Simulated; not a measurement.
The numbers below are computed, except where a source is named.
Lv-, configuration [Rn] 5f14 6d10 7s2 7p5.

Code: a radial shooting solver on a logarithmic mesh with Libxc functionals. Model: scalar-relativistic Kohn-Sham, PBE, spin-unpolarised, spherical densities, finite nucleus; Fermi nuclear charge, rms radius 6.12 fm (estimated from 0.836 A^(1/3) + 0.57 fm); hard spherical wall at 12 bohr.

Energy parts (hartree):
part                        energy
total                  -51645.2552
kinetic                 70715.1157
electron-nucleus      -139764.2823
Hartree                 18135.0164
exchange-correlation     -731.1050

Orbitals (lengths in bohr, moments of r in powers of bohr):
orbital  occ.  eigenvalue (hartree)       <r>   <1/r>
1s          2             -7790.509  0.009133   206.4
2s          2             -1615.392   0.03842   48.67
2p          6             -1179.991   0.03966   32.97
3s          2             -436.8923    0.1009   17.13
3p          6             -321.3526    0.1118   12.93
3d         10             -256.4801    0.1037   11.54
4s          2             -127.2036    0.2150   7.454
4p          6             -89.88853    0.2447   5.903
4d         10             -65.25270    0.2530   5.256
4f         14             -43.08710    0.2392   4.881
5s          2             -34.26203    0.4216   3.544
5p          6             -21.72829    0.4928   2.843
5d         10             -12.62461    0.5529   2.435
6s          2              -6.78031    0.8412   1.650
5f         14              -4.38742    0.6399   2.020
6p          6              -3.23076     1.050   1.263
6d         10              -0.73257     1.407  0.9216
7s          2              -0.55455     1.968  0.6569
7p          5               0.01995     3.367  0.3814
7d          0               0.17642     7.365  0.1493
6f          0               0.23580     8.081  0.1302

The highest occupied level is 7p at 0.543 eV. The pressure on the wall is 0.0132 GPa. Summed over all electrons, <r^2> = 121.8 bohr^2, which gives a Langevin (diamagnetic) susceptibility term of -96.5 x 10^-6 cm^3/mol. The electron density at the nucleus is 5.917e+07 e/bohr^3 (large components only). The density falls to 0.001 e/bohr^3 at r = 5.38 bohr.

The run behind this took 0.19 s of wall time on one thread (processor not recorded).
